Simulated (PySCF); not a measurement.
All of these have the formula C6H6O2. Theory: PySCF, TDDFT B3LYP/def2-SVPD, vertical, gas phase, core orbitals frozen in the response. Geometries: GFN2-xTB; one conformer of each isolated species. Triplets are in the Tamm–Dancoff approximation. 'Strongest' means the level of largest summed f among the lowest 8 singlets; it needn't be the same kind of state in each.

Question: Rank by computed LUMO energy, lowest first.
A. `C=C(C#CC)OC=O`
B. `C#CCC(=C=O)OC`
C. `CC(=O)c1ccco1`
D. `CC(=O)c1ccoc1`

Answer: B (-1.99 eV), C (-1.86 eV), D (-1.59 eV), A (-1.30 eV).

```json
{"SMILES": "C#CCC(=C=O)OC", "LUMO (eV)": "-1.99", "strongest (eV)": "5.93", "S1 (eV)": "2.35", "f (strongest)": "0.02", "f (S1)": "0.000", "S1 mainly": "H→L (99%)"}
{"SMILES": "CC(=O)c1ccco1", "LUMO (eV)": "-1.86", "strongest (eV)": "4.94", "S1 (eV)": "3.85", "f (strongest)": "0.35", "f (S1)": "0.000", "S1 mainly": "H-1→L (98%)"}
{"SMILES": "CC(=O)c1ccoc1", "LUMO (eV)": "-1.59", "strongest (eV)": "6.46", "S1 (eV)": "3.97", "f (strongest)": "0.39", "f (S1)": "0.000", "S1 mainly": "H-1→L (97%)"}
{"SMILES": "C=C(C#CC)OC=O", "LUMO (eV)": "-1.30", "strongest (eV)": "5.84", "S1 (eV)": "5.11", "f (strongest)": "0.11", "f (S1)": "0.085", "S1 mainly": "H→L (70%)"}
```

H and L stand for HOMO and LUMO.

Cost: 4 timed runs behind this (TDDFT B3LYP/def2-SVPD; inputs of 14 atoms) needed 24 to 44 s of wall time each, on one thread (processor not recorded).
